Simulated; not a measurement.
Program: an electronic-structure code.

Input file:

```yaml
crystal:
  periodic: [false, false, false]
  atoms:
    - { symbol: Ga, position_ang: [0.562052, 0.031673, 0.043725] }
    - { symbol: "N", position_ang: [0.978322, -0.034601, 1.81325] }
    - { symbol: H, position_ang: [0.296564, -0.134676, 2.558497] }
    - { symbol: H, position_ang: [1.922384, 0.023471, 2.181451] }
    - { symbol: H, position_ang: [1.759657, 0.190871, -0.951237] }
    - { symbol: H, position_ang: [-0.955579, -0.076737, -0.322985] }
basis:
  gaussian: { orbitals: def2-SVP }
hamiltonian:
  xc: b3lyp
  dispersion: d4
neb:
  order_check: false
  images: 7
  f_tol: 0.05
  max_iterations: 8
  final_atoms:
    - { symbol: H, position_ang: [-0.89575013, 0.13777466, -0.42152036] }
    - { symbol: H, position_ang: [1.6284083, 0.87921515, 0.75722359] }
    - { symbol: H, position_ang: [2.02125423, -0.33142302, 1.80996297] }
    - { symbol: H, position_ang: [0.62753629, 0.53257654, 2.00536398] }
    - { symbol: "N", position_ang: [1.24722226, 0.1096248, 1.31128321] }
    - { symbol: Ga, position_ang: [-0.06527095, -1.32776713, -0.13961239] }
  initial_path: idpp
```

Launched with:

```bash
$ dft run input.yaml --threads 1 --pin off --max-ram 2048MiB --backend cpu --events-out ev --progress --plain --runs-dir out
```

**Question.** Does this input run?

**Answer.** The program refused the input.

```
Error: 4 input errors — fix all and re-run
  1. invalid value for `neb.final_atoms`: atom 0 is H but atom 0 of crystal.atoms is Ga — the final endpoint must list the same atoms in the same order
  2. invalid value for `neb.final_atoms`: atom 1 is H but atom 1 of crystal.atoms is N — the final endpoint must list the same atoms in the same order
  3. invalid value for `neb.final_atoms`: atom 4 is N but atom 4 of crystal.atoms is H — the final endpoint must list the same atoms in the same order
  4. invalid value for `neb.final_atoms`: atom 5 is Ga but atom 5 of crystal.atoms is H — the final endpoint must list the same atoms in the same order
```

Run time: the B3LYP-D4/def2-SVP path search behind this (6 atoms in its input) lasted 0.02 s of wall time on one thread of Arm Neoverse V1. The host was shared, and the program was a development build.
